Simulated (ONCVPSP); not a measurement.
**PBE ONCV dataset for uranium (U), scalar-relativistic all-electron reference.**

```
Element                 : U
Generator               : ONCVPSP 4.0.1
Type                    : optimised norm-conserving Vanderbilt (ONCV)
Functional              : PBE
Relativity              : scalar-relativistic
Frozen core             : [Xe] 4f14
Valence charge          : 24
Reference configuration : 5d10 5f3 6s2 6p6 6d1 7s2
Partial waves           : 6s+7s: rc 2.40 bohr, ncon 3, nbas 7, qcut 4.6 1/bohr, 2 projectors; 6p: rc 2.05 bohr, ncon 5, nbas 8, qcut 4.1 1/bohr, 2 projectors, debl 2 Ha; 5d+6d: rc 1.20 bohr, ncon 5, nbas 10, qcut 14 1/bohr, 2 projectors; 5f: rc 1.80 bohr, ncon 4, nbas 8, qcut 9.5 1/bohr, 2 projectors, debl 1 Ha
Local potential         : polynomial inside 1.15 bohr (lpopt 5, dvloc0 0 Ha)
Core correction         : Teter function, fcfact 2.25, rcfact 1.8
```

Poles of the logarithmic derivatives, all-electron (AE) and pseudo (PS). Narrow ghost or core levels that the grid stepped over were put in at their known energies. s: poles at -1.6, 3.1 (AE) and -1.6, 2.8 (PS) Ha. p: poles at 0.3 (AE) and -1.0, 0.3 (PS) Ha. d: poles at -1.9 (AE) and -1.9 (PS) Ha. f: poles at 0.5 (AE) and 0.5 (PS) Ha. Test radii: s 2.43, p 2.08, d 1.21, f 1.82 bohr.

- Cutoffs needed: 63 Ha and 78 Ha (the cutoffs (Ha) at which the residual kinetic energy of the hardest occupied pseudo-wave falls to 1 and 0.1 mHa per electron)
- Ghost test: ghosts flagged at negative energy: s at -205.0 eV, p at -25.9 eV; no localised positive-energy state flagged; a true bound ghost makes a file unfit for plane-wave use
- Configuration tests: 2 of 4 tests not solved or not reliable
- rms error of d²Exc/dni dnj: 3.23 mHa without and 1.66 mHa with the model core

The ONCVPSP run behind this took 7.3 s of wall time on one thread (processor not recorded).
